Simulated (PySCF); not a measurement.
Computed IR spectrum (relative IR intensity) of a molecule C₃H₈O₂Si. The structure is a stationary point at r2SCAN-D4/def2-SVP. The values are those of a single conformer. Level of theory: r2SCAN-D4/def2-SVP (PySCF). Frequencies are harmonic and unscaled.

ν (cm⁻¹): 187 (vw), 255 (w), 499 (w), 525 (w), 549 (m), 593 (vw), 729 (w), 770 (m), 822 (w), 875 (w), 924 (s), 939 (m), 986 (w), 991 (s), 1023 (vs), 1112 (m), 1116 (w), 1254 (s), 1354 (m), 1413 (m), 1427 (vw), 1442 (w), 1761 (s), 2197 (s), 2245 (s), 3182 (vw), 3646 (vs) (against the strongest line: vs over 80 %, s over 45 %, m over 15 %, w over 4 %, vw less)

**Question.** Pick the molecule that these values belong to.
(A) C=C[Si](C)(O)O
(B) CC(=O)C[SiH2]O
(C) C[C@@H]1O[SiH2][C@H]1O
(D) [SiH3]O[C@@H]1CCO1

**Answer.** B, CC(=O)C[SiH2]O
